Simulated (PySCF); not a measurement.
Cartesian coordinates in Å; atom numbers follow the order of the lines, from 1:
```xyz
26

C     3.7385    0.4384    0.4385
O     2.3390    0.5951    0.3023
C     1.6799   -0.5390   -0.1328
P    -0.0708   -0.0405   -0.2186
C    -0.1938    1.3445   -1.3543
C    -0.6575    0.4297    1.4240
C    -2.1925    0.4283    1.4520
O    -2.7219   -0.8026    1.0541
C    -2.6010   -1.0832   -0.3075
C    -1.1498   -1.4071   -0.7031
H     4.2031    0.1699   -0.5262
H     4.1379    1.4022    0.7755
H     3.9802   -0.3363    1.1870
H     1.7641   -1.4008    0.5621
H     2.0026   -0.8883   -1.1367
H     0.0527    1.0133   -2.3739
H     0.5331    2.1049   -1.0333
H    -1.2069    1.7703   -1.3447
H    -0.2296    1.4061    1.6979
H    -0.2705   -0.3208    2.1324
H    -2.5948    1.2522    0.8292
H    -2.5280    0.6077    2.4828
H    -2.9929   -0.2486   -0.9226
H    -3.2260   -1.9625   -0.5158
H    -0.8121   -2.3023   -0.1549
H    -1.0519   -1.6076   -1.7815
```

Total charge +1.

Geometry: PBE0-D3(BJ)/def2-SVP; GIAO absolute shieldings from PySCF 2.14, gas phase, non-relativistic, averaged over equivalent atoms.

At PBE0/pcSseg-1 (257 basis functions, 63 s wall time on 1 thread of an Intel Xeon Platinum 8488C, shared host):
```
      atoms  σ (ppm)
         C3    117.2
         C1    120.6
      C7/C9    121.2
     C6/C10    165.7
         C5    183.2
         O8    286.1
         O2    334.8
         P4    319.8
    H22/H24    26.68
    H14/H15    27.54
H11/H12/H13    27.54
    H21/H23    27.84
    H20/H25    29.27
H16/H17/H18    29.37
    H19/H26    29.53
```

Estimate the result of repeating the calculation with CAM-B3LYP/pcSseg-1.

## Answers


```
      atoms  σ at CAM-B3LYP/pcSseg-1  change
         C3                    114.9    -2.3
         C1                    118.1    -2.5
      C7/C9                    118.8    -2.4
     C6/C10                    162.9    -2.8
         C5                    181.3    -1.9
         O8                    289.2    +3.1
         O2                    338.3    +3.5
         P4                    305.0   -14.8
    H22/H24                    26.75   +0.07
    H14/H15                    27.63   +0.09
H11/H12/H13                    27.56   +0.02
    H21/H23                    27.91   +0.07
    H20/H25                    29.35   +0.08
H16/H17/H18                    29.45   +0.08
    H19/H26                    29.62   +0.09
```

The largest change is at P4 (phosphorus bonded to 4 C, in a 6-membered ring). Cost: 257 basis functions, 80 s wall time on 1 thread of an Intel Xeon Platinum 8488C, shared host. The order of the carbon signals is the same at both levels.
